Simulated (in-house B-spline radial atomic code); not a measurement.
Md: [Rn] 5f13 7s2

Computed with an all-electron radial atomic-structure program (B-spline basis): Dirac-Kohn-Sham BHandHLYP, spherical fractional occupations, Fermi nucleus of rms radius 5.89206 fm.

Screening seen three ways: the hydrogenic charge with the same mean radius, Z_r = [3n² - l(l+1)]/(2<r>), the one with the same energy, Z_e = n√(-2ε), and Slater's rules. Values are occupation-weighted means over j. An effective charge above Z reflects the relativistic contraction of the inner shells.

| shell | electrons | ε (eV) | <r> (bohr) | Z_r | Z_e | Slater |
| --- | --- | --- | --- | --- | --- | --- |
| 1s | 2 | -146220 | 0.01181 | 126.98 | 103.67 | 100.70 |
| 2s | 2 | -28434 | 0.04865 | 123.34 | 91.43 | 96.85 |
| 2p | 6 | -23415 | 0.04648 | 107.58 | 82.97 | 96.85 |
| 3s | 2 | -7429.9 | 0.1273 | 106.05 | 70.11 | 89.75 |
| 3p | 6 | -6033.4 | 0.1326 | 94.29 | 63.17 | 89.75 |
| 3d | 10 | -4721.7 | 0.1232 | 85.26 | 55.89 | 79.85 |
| 4s | 2 | -2014.5 | 0.2745 | 87.44 | 48.67 | 73.25 |
| 4p | 6 | -1549.5 | 0.297 | 77.45 | 42.69 | 73.25 |
| 4d | 10 | -1061.8 | 0.3099 | 67.76 | 35.34 | 61.85 |
| 4f | 14 | -611.5 | 0.2997 | 60.06 | 26.82 | 50.45 |
| 5s | 2 | -472.58 | 0.5587 | 67.12 | 29.47 | 43.35 |
| 5p | 6 | -319.74 | 0.6287 | 58.06 | 24.24 | 43.35 |
| 5d | 10 | -152.72 | 0.7331 | 47.06 | 16.75 | 29.85 |
| 6s | 2 | -68.045 | 1.241 | 43.52 | 13.42 | 12.20 |
| 6p | 6 | -30.956 | 1.577 | 33.62 | 9.05 | 12.20 |
| 5f | 13 | -8.7807 | 1.085 | 29.03 | 4.02 | 18.80 |
| 7s | 2 | -5.1341 | 3.885 | 18.92 | 4.30 | 2.85 |

The least bound orbital is 7s1/2 at -5.134 eV, and it is also the most diffuse (<r> = 3.885 bohr). The part-filled 5f shell lies below the filled 7s shell in orbital energy.

Spin-orbit splittings of the orbital energies (j = l + 1/2 above j = l - 1/2 when positive): 2p 6162 eV, 3p 1460 eV, 3d 277.5 eV, 4p 400.5 eV, 4d 70.9 eV, 4f 19.71 eV, 5p 104.2 eV, 5d 15.63 eV, 6p 16.49 eV, 5f 2.276 eV.

For the 1s electron the small component carries 15.9 % of the norm, the zero-frequency Breit interaction raises the level by 713.2 eV, self-energy by 518.6 eV, and vacuum polarisation lowers it by 150 eV.

Caution: exact exchange at fractional occupations of open shells leaves self-interaction of up to several eV.

Run time: the run behind this took 6.8 s of wall time on one thread (processor not recorded).
